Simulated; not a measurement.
Reactions of ClF2GeHS, SMILES `[F][Ge]([F])([SH])[Cl]`.

Isolated molecules relaxed with PBE0-D4/def2-TZVP; ΔE leaves out vibrations. CCSD(T)/CBS adds triple-zeta CCSD(T) − MP2 to the extrapolated MP2 energy (def2 sets, frozen cores). This one scheme is used for every species. DFT in def2-TZVPP. B3LYP here is the variant with VWN-RPA as its local correlation; programs differ in this. def2 core potentials past Kr. For Br, Ga, Ge, In, Se, Sn outer-core shells are correlated without core-valence functions, which leaves a few kJ/mol of doubt a bond. Scalar relativity is left out up to krypton. Each species was taken in one conformer, which may not be the lowest.

```tsv
reaction	CCSD(T)/CBS(def2) (kJ/mol)
`[F][Ge]([F])([SH])[Cl]` + NH₃ → `[NH2][Ge]([F])([F])[Cl]` + H₂S	22
`[F][Ge]([F])([SH])[Cl]` + `[SiH3][GaH2]` → `[F][Ge]([SiH3])([SH])[Cl]` + `[F][GaH2]`	-49
`[F][Ge]([F])([SH])[Cl]` + `F[C@H]1O[C@@H]1Cl` → `[F][Ge]([SH])([Cl])[Cl]` + `F[C@@H]1O[C@H]1F`	-5
`[F][Ge]([F])([SH])[Cl]` + `[F][Sn]([F])([F])[SH]` → `[F][Ge]([F])([F])[Cl]` + `[F][Sn]([F])([SH])[SH]`	?
`[F][Ge]([F])([SH])[Cl]` + `C[O][Ge]([F])([Cl])[SeH]` → `[F][Ge]([F])([Cl])[SeH]` + `C[O][Ge]([F])([SH])[Cl]`	0
`[F][Ge]([F])([SH])[Cl]` + `COB(C)Br` → `[CH3][Ge]([F])([F])[Cl]` + `COB(S)Br`	-19
`[F][Ge]([F])([SH])[Cl]` + `C#CCO` → `[F][GeH]([SH])[Cl]` + `OCC#CF`	206
`[F][Ge]([F])([SH])[Cl]` + `[NH2][In]([F])[F]` → `[NH2][Ge]([F])([F])[Cl]` + `[F][In]([F])[SH]`	-56
`[F][Ge]([F])([SH])[Cl]` + `ClB(Cl)[SeH]` → `[F][Ge]([SH])([Cl])[Cl]` + `FB(Cl)[SeH]`	?
`[F][Ge]([F])([SH])[Cl]` + `C[Si](Cl)(Cl)C#N` → `N#[C][Ge]([F])([F])[Cl]` + `C[Si](S)(Cl)Cl`	?
```

**Question.** Fill in the missing values. (Best estimate.)

**Answer.** Computed: `[F][Ge]([F])([SH])[Cl]` + `[F][Sn]([F])([F])[SH]` → `[F][Ge]([F])([F])[Cl]` + `[F][Sn]([F])([SH])[SH]`: -24.8 kJ/mol; `[F][Ge]([F])([SH])[Cl]` + `ClB(Cl)[SeH]` → `[F][Ge]([SH])([Cl])[Cl]` + `FB(Cl)[SeH]`: -57.8 kJ/mol; `[F][Ge]([F])([SH])[Cl]` + `C[Si](Cl)(Cl)C#N` → `N#[C][Ge]([F])([F])[Cl]` + `C[Si](S)(Cl)Cl`: +25.4 kJ/mol.

Largest T1 diagnostic: 0.016, for `[NH2][In]([F])[F]`.

Wall-clock times of runs on species here (3 to 11 atoms): PBE0-D4/def2-TZVPP single point (29 runs), 0.25 to 7.5 s each on 2 to 4 threads, plus one NVIDIA H100 GPU for 2 of the runs; PBE0-D4/def2-TZVP vibrational analysis (26 runs), 2.9 s to 5.1 min each on 2 to 4 threads, plus one NVIDIA H100 GPU for one of the runs. They ran on various AMD EPYC, Arm Neoverse and Intel Xeon processors (where recorded). Some hosts and some GPUs were shared, and the program was a development build.
